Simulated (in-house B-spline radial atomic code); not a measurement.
Fr. Computed with a B-spline radial atomic code. Model: all-electron spherical atom, spin shells full or empty, radial basis limit, no spin-orbit coupling, Breit or QED, empty-state partial waves extrapolated as (l+1/2)^-4, RPA, G0W0 and static COHSEX of the highest shell as one setting changes (uncorrelated shells keep exact exchange).

Empty minority-spin level lies below the highest occupied level: each spin potential is zero at infinity, spin occupations fixed.

Without the two-electron picture change, core correlation of heavy ions comes too large.

Given: element Fr; charge 0; filled core Rn; hamiltonian one-electron scalar X2C; mean-field start r2SCAN; highest l of empty states 9; nuclear rms radius 5.6951 fm; highest mean-field shell 7s up.

Shell: 7s 1 0 (electrons up and down).

| natural log step of frequency grid | RPA correlation energy (hartree) | G0W0 level (eV) | G0W0 minus most complete (meV) | RPA minus most complete (millihartree) | linearised minus solved G0W0 (meV) |
| --- | --- | --- | --- | --- | --- |
| 0.25 | -7.6794 | -4.2347 | 0 | 0 | -55.1 |
| 0.4 | -7.6794 | -4.2347 | 0 | 0 | -55.1 |
| 0.6 | -7.6794 | -4.2347 | 0 | 0 | -55.1 |
| 0.9 | -7.6794 | -4.2347 | 0 | 0 | -55.3 |
| 1.3 | ? | ? | ? | ? | ? |
| 1.8 | ? | ? | ? | ? | ? |
| 2.5 | -7.6824 | -4.1895 | 45.2 | -3 | -42.9 |
| 3.5 | -7.6667 | -4.1467 | 87.9 | 12.6 | 14.6 |

Question: What follows for natural log step of frequency grid = 1.8?

Answer: RPA correlation energy -7.668 hartree; G0W0 level -4.2197 eV; G0W0 minus most complete 14.9 meV; RPA minus most complete 11.4 millihartree; linearised minus solved G0W0 -45.8 meV.

Question: What follows for natural log step of frequency grid = 1.3?

Answer: RPA correlation energy -7.6777 hartree; G0W0 level -4.2363 eV; G0W0 minus most complete -1.7 meV; RPA minus most complete 1.7 millihartree; linearised minus solved G0W0 -55 meV.

Timing: 8 timed runs behind this took 6.1 to 21 s of wall time each (median 8.9 s), on one thread of Arm Neoverse V1. The hosts were shared with other jobs.
